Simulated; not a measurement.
Program: an electronic-structure code.

input.yaml

```yaml
crystal:
  periodic: [false, false, false]
  atoms:
    - { symbol: B, position_ang: [0.0603, -1.2339, 0.6931] }
    - { symbol: H, position_ang: [1.5583, -1.0059, 0.7161] }
    - { symbol: F, position_ang: [-0.3023, -1.9893, -0.3306] }
    - { symbol: F, position_ang: [-0.4221, -1.4999, 1.8981] }
    - { symbol: H, position_ang: [1.2822, -0.0794, 0.514] }
    - { symbol: "N", position_ang: [0.0989, 0.5302, 0.3213] }
    - { symbol: C, position_ang: [-0.4072, 0.9689, -0.9674] }
    - { symbol: H, position_ang: [-0.2804, 1.0831, 1.078] }
    - { symbol: H, position_ang: [-0.0812, 1.9906, -1.174] }
    - { symbol: H, position_ang: [-1.499, 0.9282, -1.0142] }
    - { symbol: H, position_ang: [-0.0074, 0.3074, -1.7344] }
magnetization:
  spin_polarized: true
basis:
  gaussian: { orbitals: STO-3G }
hamiltonian:
  xc: pbe0
md:
  timestep: 0.5
  n_steps: 25
  ensemble: nvt_langevin
  initial_velocities: maxwell_boltzmann
  seed: 484415
```

Launched with:

```bash
$ dft run input.yaml --threads 1 --pin off --max-ram 2048MiB --backend cpu --events-out ev --progress --plain --runs-dir out
```

Problem. What happens when this is run?

Solution. The program refused the input.

```
Error: invalid value for `md.temperature`: is required — the nvt_* ensembles, npt_langevin and the maxwell_boltzmann velocity draw need a target temperature in K
```

Timing: the PBE0/STO-3G dynamics run behind this (11 atoms in its input) lasted 0.02 s of wall time on one thread of Arm Neoverse V2. The host was shared, so the time is rough. The program was a development build.
